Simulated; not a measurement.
Nudged elastic band run: FGe2H5

The input (input.yaml):

```yaml
crystal:
  periodic: [false, false, false]
  atoms:
    - { symbol: Ge, position_ang: [0.243108, 0.035805, 0.050243] }
    - { symbol: F, position_ang: [-0.149309, -0.168226, 1.74481] }
    - { symbol: H, position_ang: [1.769142, 0.240417, -0.005901] }
    - { symbol: Ge, position_ang: [-1.0275, 1.947881, -0.724767] }
    - { symbol: H, position_ang: [-2.532711, 1.669391, -0.580037] }
    - { symbol: H, position_ang: [-0.65537, 3.195741, 0.092948] }
    - { symbol: H, position_ang: [-0.703605, 2.202194, -2.209341] }
    - { symbol: H, position_ang: [-0.150954, -1.286905, -0.634755] }
basis:
  gaussian: { orbitals: def2-SVP }
hamiltonian:
  xc: pbe0
neb:
  order_check: false
  images: 7
  f_tol: 0.03
  max_iterations: 60
  final_atoms:
    - { symbol: Ge, position_ang: [-0.23138959, -0.52267294, -0.66726804] }
    - { symbol: F, position_ang: [1.35441671, 0.31087915, 0.87192823] }
    - { symbol: H, position_ang: [2.17667674, 0.14814237, 0.47244737] }
    - { symbol: Ge, position_ang: [-1.15758385, 1.78723996, -0.83055981] }
    - { symbol: H, position_ang: [-2.56297397, 1.7386104, -1.48384616] }
    - { symbol: H, position_ang: [-1.31394399, 2.50917627, 0.52863994] }
    - { symbol: H, position_ang: [-0.29310832, 2.70693662, -1.72801819] }
    - { symbol: H, position_ang: [-1.17929274, -0.84201382, 0.56987667] }
  initial_path:
    images:
      - { positions_ang: [[0.243108, 0.035805, 0.050243], [-0.149309, -0.168226, 1.74481], [1.769142, 0.240417, -0.005901], [-1.0275, 1.947881, -0.724767], [-2.532711, 1.669391, -0.580037], [-0.65537, 3.195741, 0.092948], [-0.703605, 2.202194, -2.209341], [-0.150954, -1.286905, -0.634755]] }
      - { positions_ang: [[0.1803101, 0.02664393, 0.03975695], [0.16018501, -0.1244491, 1.69238585], [1.75060486, 0.17645321, 0.09828502], [-1.05191139, 1.95092375, -0.74443733], [-2.55033552, 1.65678859, -0.71552867], [-0.75981128, 3.16428423, 0.1390261], [-0.63321888, 2.2667386, -2.17976135], [-0.3030219, -1.28108521, -0.59652656]] }
      - { positions_ang: [[0.11751219, 0.01748287, 0.0292709], [0.46967901, -0.0806722, 1.63996171], [1.73206772, 0.11248942, 0.20247105], [-1.07632278, 1.9539665, -0.76410766], [-2.56796004, 1.64418618, -0.85102035], [-0.86425256, 3.13282745, 0.18510419], [-0.56283276, 2.33128319, -2.15018171], [-0.45508979, -1.27526542, -0.55829813]] }
      - { positions_ang: [[0.05471429, 0.0083218, 0.01878485], [0.77917302, -0.0368953, 1.58753756], [1.71353058, 0.04852563, 0.30665707], [-1.10073417, 1.95700926, -0.783778], [-2.58558457, 1.63158377, -0.98651202], [-0.96869384, 3.10137068, 0.23118229], [-0.49244663, 2.39582779, -2.12060206], [-0.60715769, -1.26944563, -0.52006969]] }
      - { positions_ang: [[-0.00808361, -0.00083926, 0.0082988], [1.08866703, 0.0068816, 1.53511342], [1.69499345, -0.01543816, 0.4108431], [-1.12514556, 1.96005201, -0.80344833], [-2.60320909, 1.61898136, -1.12200369], [-1.07313512, 3.06991391, 0.27726039], [-0.42206051, 2.46037239, -2.09102242], [-0.75922559, -1.26362584, -0.48184126]] }
      - { positions_ang: [[-0.0639101, -0.13129768, -0.16059291], [1.15510445, 0.08288099, 1.36931712], [1.81541427, 0.02545697, 0.42624416], [-1.13325513, 1.916849, -0.8102262], [-2.59315031, 1.64888862, -1.21246431], [-1.13333733, 2.9297295, 0.34010528], [-0.38982246, 2.52201344, -2.00027136], [-0.86424238, -1.15822284, -0.21891177]] }
      - { positions_ang: [[-0.1197366, -0.2617561, -0.32948462], [1.22154187, 0.15888037, 1.20352082], [1.93583509, 0.0663521, 0.44164523], [-1.14136471, 1.87364598, -0.81700407], [-2.58309153, 1.67879588, -1.30292493], [-1.19353955, 2.78954509, 0.40295016], [-0.35758442, 2.5836545, -1.90952031], [-0.96925916, -1.05281983, 0.04401771]] }
      - { positions_ang: [[-0.17556309, -0.39221452, -0.49837633], [1.28797929, 0.23487976, 1.03772453], [2.05625592, 0.10724724, 0.4570463], [-1.14947428, 1.83044297, -0.82378194], [-2.57303275, 1.70870314, -1.39338554], [-1.25374177, 2.64936068, 0.46579505], [-0.32534637, 2.64529556, -1.81876925], [-1.07427595, -0.94741682, 0.30694719]] }
      - { positions_ang: [[-0.23138959, -0.52267294, -0.66726804], [1.35441671, 0.31087915, 0.87192823], [2.17667674, 0.14814237, 0.47244737], [-1.15758385, 1.78723996, -0.83055981], [-2.56297397, 1.7386104, -1.48384616], [-1.31394399, 2.50917627, 0.52863994], [-0.29310832, 2.70693662, -1.72801819], [-1.17929274, -0.84201382, 0.56987667]] }
```

Launched with:

```bash
$ dft run input.yaml --threads 2 --pin off --max-ram 3072MiB --backend cpu --events-out ev --progress --plain --runs-dir out
```

Output, in part (warnings, iteration lines, the closing report on the highest movable image, with atoms numbered from 0):

```
NEB end point (image 0): max|allowed force component| = 2.147e-2 eV/Å (the criterion of neb.relax_end_points is 1.000e-2)
NEB end point (image 8): max|allowed force component| = 2.525e-2 eV/Å (the criterion of neb.relax_end_points is 1.000e-2)
NEB iter   1: max|band force component| = 9.056e0 eV/Å  barrier→ = 4.3464 eV  barrier← = 2.4604 eV  Δτ_max = 0.2000 Å  (226 SCF iters)
NEB iter   2: max|band force component| = 2.821e0 eV/Å  barrier→ = 3.0972 eV  barrier← = 1.2112 eV  Δτ_max = 0.2000 Å  (211 SCF iters)
NEB iter   3: max|band force component| = 1.658e0 eV/Å  barrier→ = 2.6499 eV  barrier← = 0.7639 eV  Δτ_max = 0.1992 Å  (201 SCF iters)
NEB iter   4: max|band force component| = 7.839e-1 eV/Å  barrier→ = 2.5095 eV  barrier← = 0.6235 eV  Δτ_max = 0.1650 Å  (196 SCF iters)
NEB iter   5: max|band force component| = 6.560e-1 eV/Å  barrier→ = 2.4005 eV  barrier← = 0.5145 eV  Δτ_max = 0.1983 Å  (193 SCF iters)
NEB iter   6: max|band force component| = 1.092e0 eV/Å  barrier→ = 2.2404 eV  barrier← = 0.3544 eV  Δτ_max = 0.1009 Å  (191 SCF iters)
NEB iter   7: max|band force component| = 1.624e0 eV/Å  barrier→ = 2.4808 eV  barrier← = 0.5948 eV  CI = image 4  Δτ_max = 0.2000 Å  (194 SCF iters)
NEB iter   8: max|band force component| = 7.956e-1 eV/Å  barrier→ = 2.6325 eV  barrier← = 0.7465 eV  CI = image 4  Δτ_max = 0.1147 Å  (193 SCF iters)
NEB iter   9: max|band force component| = 2.764e-1 eV/Å  barrier→ = 2.6400 eV  barrier← = 0.7540 eV  CI = image 4  Δτ_max = 0.1228 Å  (186 SCF iters)
NEB iter  10: max|band force component| = 4.633e-1 eV/Å  barrier→ = 2.6388 eV  barrier← = 0.7528 eV  CI = image 4  Δτ_max = 0.0487 Å  (187 SCF iters)
NEB iter  11: max|band force component| = 4.583e-2 eV/Å  barrier→ = 2.6384 eV  barrier← = 0.7524 eV  CI = image 4  Δτ_max = 0.0361 Å  (174 SCF iters)
NEB iter  12: max|band force component| = 4.239e-2 eV/Å  barrier→ = 2.6382 eV  barrier← = 0.7522 eV  CI = image 4  Δτ_max = 0.0160 Å  (160 SCF iters)
NEB iter  13: max|band force component| = 4.021e-2 eV/Å  barrier→ = 2.6380 eV  barrier← = 0.7521 eV  CI = image 4  Δτ_max = 0.0159 Å  (164 SCF iters)
NEB iter  14: max|band force component| = 2.212e-2 eV/Å  barrier→ = 2.6379 eV  barrier← = 0.7519 eV  CI = image 4  Δτ_max = 0.0170 Å  (163 SCF iters)
NEB iter  15: max|band force component| = 8.584e-2 eV/Å  barrier→ = 2.6376 eV  barrier← = 0.7516 eV  CI = image 4  Δτ_max = 0.0489 Å  (31 SCF iters)
NEB iter  16: max|band force component| = 3.283e-2 eV/Å  barrier→ = 2.6372 eV  barrier← = 0.7512 eV  CI = image 4  Δτ_max = 0.0439 Å  (185 SCF iters)
NEB iter  17: max|band force component| = 2.300e-2 eV/Å  barrier→ = 2.6367 eV  barrier← = 0.7507 eV  CI = image 4  Δτ_max = 0.0345 Å  (185 SCF iters)
NEB iter  18: max|band force component| = 1.965e-1 eV/Å  barrier→ = 2.6359 eV  barrier← = 0.7499 eV  CI = image 4  Δτ_max = 0.0608 Å  (30 SCF iters)
NEB iter  19: max|band force component| = 5.818e-2 eV/Å  barrier→ = 2.6348 eV  barrier← = 0.7488 eV  CI = image 4  Δτ_max = 0.0836 Å  (189 SCF iters)
NEB iter  20: max|band force component| = 5.569e-2 eV/Å  barrier→ = 2.6335 eV  barrier← = 0.7475 eV  CI = image 4  Δτ_max = 0.0488 Å  (184 SCF iters)
NEB iter  21: max|band force component| = 4.868e-2 eV/Å  barrier→ = 2.6319 eV  barrier← = 0.7460 eV  CI = image 4  Δτ_max = 0.1218 Å  (186 SCF iters)
NEB iter  22: max|band force component| = 1.025e-1 eV/Å  barrier→ = 2.6304 eV  barrier← = 0.7444 eV  CI = image 4  Δτ_max = 0.0607 Å  (190 SCF iters)
NEB iter  23: max|band force component| = 6.084e-2 eV/Å  barrier→ = 2.6289 eV  barrier← = 0.7429 eV  CI = image 4  Δτ_max = 0.0528 Å  (183 SCF iters)
NEB iter  24: max|band force component| = 5.403e-2 eV/Å  barrier→ = 2.6276 eV  barrier← = 0.7416 eV  CI = image 4  Δτ_max = 0.0507 Å  (185 SCF iters)
NEB iter  25: max|band force component| = 4.327e-2 eV/Å  barrier→ = 2.6263 eV  barrier← = 0.7403 eV  CI = image 4  Δτ_max = 0.0564 Å  (184 SCF iters)
NEB iter  26: max|band force component| = 1.816e-2 eV/Å  barrier→ = 2.6246 eV  barrier← = 0.7387 eV  CI = image 4  Δτ_max = 0.0571 Å  (186 SCF iters)
NEB iter  27: max|band force component| = 4.460e-1 eV/Å  barrier→ = 2.6226 eV  barrier← = 0.7366 eV  CI = image 4  Δτ_max = 0.0614 Å  (29 SCF iters)
NEB iter  28: max|band force component| = 4.966e-1 eV/Å  barrier→ = 2.6207 eV  barrier← = 0.7347 eV  CI = image 4  Δτ_max = 0.1219 Å  (187 SCF iters)
NEB iter  29: max|band force component| = 2.120e-1 eV/Å  barrier→ = 2.6190 eV  barrier← = 0.7330 eV  CI = image 4  Δτ_max = 0.2000 Å  (189 SCF iters)
NEB iter  30: max|band force component| = 3.027e-1 eV/Å  barrier→ = 2.6263 eV  barrier← = 0.7403 eV  CI = image 4  Δτ_max = 0.1014 Å  (193 SCF iters)
NEB iter  31: max|band force component| = 1.913e-1 eV/Å  barrier→ = 2.6171 eV  barrier← = 0.7311 eV  CI = image 4  Δτ_max = 0.1001 Å  (187 SCF iters)
NEB iter  32: max|band force component| = 1.005e-1 eV/Å  barrier→ = 2.6164 eV  barrier← = 0.7304 eV  CI = image 4  Δτ_max = 0.0416 Å  (184 SCF iters)
NEB iter  33: max|band force component| = 2.172e-2 eV/Å  barrier→ = 2.6164 eV  barrier← = 0.7304 eV  CI = image 4  Δτ_max = 0.0000 Å  (338 SCF iters)
Total energy: -115799.64829434 eV, -4255.5585829964 hartree
Atom 0 at     0.467125     0.103832    -0.374424 Å, force     0.008196     0.007332     0.009642 eV/Å
Atom 1 at     0.296259    -0.212132     1.632069 Å, force     0.012185     0.001103    -0.003496 eV/Å
Atom 2 at     1.374206    -0.077505     0.985297 Å, force    -0.020559    -0.004052    -0.005436 eV/Å
Atom 3 at    -1.031176     1.987365    -0.806264 Å, force    -0.001473    -0.006186    -0.003645 eV/Å
Atom 4 at    -2.454253     1.675486    -0.307209 Å, force     0.001622     0.000228     0.000042 eV/Å
Atom 5 at    -0.511362     3.256532    -0.110373 Å, force     0.000594     0.002101     0.000696 eV/Å
Atom 6 at    -1.080116     2.240455    -2.326456 Å, force     0.000158     0.000377     0.001473 eV/Å
Atom 7 at    -0.267882    -1.137734    -0.959440 Å, force    -0.000723    -0.000903     0.000723 eV/Å
Dipole moment:     0.059411     0.089043    -0.315654 e Å
```

The forces met the threshold. The band force fell under the threshold earlier too, but the program's further tests of the path sent the band on. The profile has 2 maxima (images 4, 6) with wells between them (image 5): this band takes more than one step, which may be the mechanism or a detour left from its start path. A vibrational analysis at the climbing image gives one clearly imaginary mode, 1302i cm⁻¹: a first-order saddle point. The orbitals stay closed-shell, which can raise the energy where a bond breaks towards radicals; this wasn't checked here.

Final band (atoms are numbered from 1 in the order of the input):

```
image  path coordinate (Å)  energy (eV)  Ge1–H3 (Å)  F2–H3 (Å)
    0                 0.00         0.00        1.54       2.63
    1                 0.48         0.01        1.54       2.62
    2                 0.95         0.25        1.53       2.31
    3                 1.43         1.45        1.53       1.78
    4                 1.90         2.62        1.64       1.26
    5                 3.18         1.89        2.82       0.93
    6                 4.45         1.91        2.71       0.93
    7                 5.73         1.91        2.73       0.93
    8                 7.00         1.89        2.75       0.93
```

The run took 7.7 min on 2 threads of Arm Neoverse V2 (shared host), peak memory 0.26 GiB.
